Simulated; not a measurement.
Total energies of In₁₂Sb₁₂H₃₂, a nanocrystal cut from zinc blende InSb (hydrogen-capped) from the program at PBE-D4/def2-TZVP, gas phase (1 Eh = 27.2114 eV = 2625.5 kJ/mol). The reference geometry is relaxed at r2SCAN-D4/def2-SVP.

```xyz
56

In   -0.726   -2.180    5.181
In   -3.366   -4.829   -1.469
In   -3.935    0.299   -3.273
In   -0.739    2.654    4.232
In   -2.371    4.040   -0.511
In   -2.170   -0.333    1.062
In    1.881   -2.957    1.203
In    0.121   -1.074   -2.706
In    1.605    1.797    0.385
In    3.545    0.228    4.415
In    0.773    2.955   -4.117
In    5.264    0.043   -3.018
Sb   -3.417   -2.900    0.702
Sb   -1.938    0.125    3.829
Sb    1.815   -1.989    3.876
Sb   -3.525    1.455   -0.655
Sb   -1.186   -3.618   -2.973
Sb   -1.244    0.879   -4.167
Sb   -2.056    4.383    2.321
Sb    1.844    2.259    3.151
Sb    0.307    3.617   -1.343
Sb    0.418   -0.724    0.052
Sb    2.805   -1.365   -3.690
Sb    4.255    1.428   -0.673
H    -0.614   -1.692    6.833
H    -1.615   -3.522    4.543
H    -2.722   -6.279   -0.810
H    -4.776   -4.516   -2.401
H    -5.105    1.215   -4.145
H    -3.894   -1.423   -3.015
H    -0.869    3.383    5.794
H    -3.236    5.340   -1.251
H     0.799   -4.292    0.949
H     3.450   -2.803    0.475
H     3.522    0.641    6.092
H     4.924    0.164    3.371
H     0.339    4.286   -5.122
H     2.260    2.049   -4.120
H     5.432    1.247   -4.232
H     6.342   -1.164   -2.438
H    -5.058   -2.679    1.117
H    -2.991   -3.723    2.131
H    -3.560    0.372    4.306
H     2.657   -3.214    4.720
H    -5.055    1.670    0.072
H    -1.585   -3.733   -4.627
H     0.096   -4.742   -3.039
H    -1.104    0.143   -5.704
H    -3.610    4.736    2.930
H    -1.441    5.959    2.542
H     2.546    3.815    3.214
H     1.056    5.118   -1.025
H     3.110   -3.040   -3.582
H     2.652   -1.339   -5.388
H     5.116    0.849    0.677
H     4.971    2.977   -0.679
```

| state | geometry | energy (Eh) |
| --- | --- | --- |
| charge 0 singlet | reference | -5184.44510 |
| charge 1 doublet | reference | -5184.19089 |
| charge -1 doublet | reference | -5184.51544 |
| free In atom (doublet) | – | -190.11735 |
| free Sb atom (quartet) | – | -240.20743 |
| free H atom (doublet) | – | -0.49962 |

In the def2 sets In, Sb take a core potential; there is no spin–orbit coupling. Single mean-field runs in def2-TZVP are fitted with def2-universal-jkfit.

Problem. Work out the vertical ionisation energy to the doublet.

Solution. E(charge 1 doublet) − E(charge 0 singlet) = -5184.19089 − (-5184.44510) = 0.25421 Eh = 6.92 eV. For comparison, −ε of the highest occupied level is 5.62 eV at this level, 1.30 eV less.

Problem. Work out the vertical electron affinity, to the doublet.

Solution. E(charge 0 singlet) − E(charge -1 doublet) = -5184.44510 − (-5184.51544) = 0.07034 Eh = 1.91 eV. The basis lacks diffuse functions, which makes affinities too small.

Problem. Give the fundamental gap IE − EA, the Mulliken electronegativity (IE + EA)/2 and the hardness (IE − EA)/2.

Solution. From the values in Eh: IE − EA = 0.25421 − 0.07034 = 0.18387 Eh = 5.00 eV; (IE + EA)/2 = 4.42 eV; (IE − EA)/2 = 2.50 eV. The HOMO–LUMO gap of the same run is 2.64 eV, 2.36 eV smaller than the fundamental gap.

Problem. What is the binding energy per atom against free atoms?

Solution. Atoms: 12 × (-190.11735) + 12 × (-240.20743) + 32 × (-0.49962) = -5179.88520 Eh. Binding: -5179.88520 − (-5184.44510) = 4.55990 Eh = 124.08 eV, or 2.22 eV for each of 56 atoms (no zero-point energy, no counterpoise term).

At PBE-D4/def2-TZVP the gap within one spin of the charge 1 doublet nearly closes, so an electron or hole may be smeared out by delocalisation error. At PBE-D4/def2-TZVP the gap within one spin of the charge -1 doublet nearly closes, so an electron or hole may be smeared out by delocalisation error.

Run times: 3 timed runs behind this (PBE-D4/def2-TZVP single point; inputs of 56 atoms) took 11 to 21 s of wall time each, on one NVIDIA H100 GPU, with 11 threads of AMD EPYC 7R13. Launch command: `dft run in.yaml --threads 11 --pin off --events-out ev --progress --plain --max-ram 110592MiB --backend cuda --devices 0, --max-vram 75GiB`. The hosts were shared with other jobs. The program was a development build.
